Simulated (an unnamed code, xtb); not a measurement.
## Ligand exchange: C3H10OSi + SiH2(CH3)2 → C2H8OSi + C3H10Si

Species: C3H10OSi `CO[SiH](C)C`, singlet; SiH2(CH3)2 (dimethylsilane), singlet; C2H8OSi `CO[SiH2]C`, singlet; C3H10Si `CC[SiH2]C`, singlet. The partners trade CH3 for H: Si–CH3 and C–H bonds give way to Si–H and C–CH3.

Shapes, held fixed at every level: PBE0-D4/def2-TZVP. Flexible molecules stand in one conformer, not always the lowest. Programs: unnamed code, xtb 6.7.1. The zero-point and thermal change to 298 K, harmonic and unscaled (PBE0-D4/def2-TZVP), is -0.4 kJ/mol.

```
               level                    kind  ΔH(298 K) (kJ/mol)  less CCSD(T)/CBS estimate core time (sum over the molecules)
            GFN1-xTB          semi-empirical                -7.5                      -68.4                                  –
       HF/def2-TZVPP            Hartree–Fock               +56.6                       -4.3                                  –
    SPW92/def2-TZVPP                     LDA               +61.0                       +0.1                               17 s
 B3LYP-D4/def2-TZVPP           global hybrid               +60.7                       -0.2                               62 s
 BHLYP-D4/def2-TZVPP           global hybrid               +60.6                       -0.3                               36 s
  wB97M-V/def2-TZVPP  range-separated hybrid               +63.2                       +2.3                              2 min
      MP2/def2-TZVPP     perturbation theory               +61.4                       +0.5                                  –
    CCSD(T)/def2-SVP   coupled cluster or CI               +47.1                      -13.8                               58 s
CCSD(T)/CBS estimate   coupled cluster or CI               +60.9                        0.0                             57 min
```

The highest level, CCSD(T)/CBS estimate, gives ΔH(298 K) = +60.9 kJ/mol; the levels span -7.5 to +63.2. They disagree on the sign: 8 of 9 are positive. GFN1-xTB strays far from the other rows. The column of differences is taken from that level and isn't an error. No measured value is set beside it here. The CBS estimate extrapolates MP2 from def2-TZVPP and def2-QZVPP and adds CCSD(T) − MP2 in the triple-zeta set, cores frozen. Core time is wall time times threads, on shared x86 and Arm servers, and rough.

Run times: wall time, on various Arm Neoverse and Intel Xeon processors (where recorded). For example: CCSD(T)/def2-SVP single point in the unnamed code (4 runs, 11 to 15 atoms), 1.9 to 8.5 s each on 2 to 4 threads; wB97M-V/def2-TZVPP single point in the unnamed code (4 runs, 11 to 15 atoms), 7 to 13 s each on 2 to 4 threads; PBE0-D4/def2-TZVP vibrational analysis in the unnamed code (4 runs, 11 to 15 atoms), 87 s to 3.8 min each on 2 to 4 threads. The times give a sense of scale, and aren't a controlled comparison. Some hosts were shared, so the times are rough. The unnamed code was a development build.
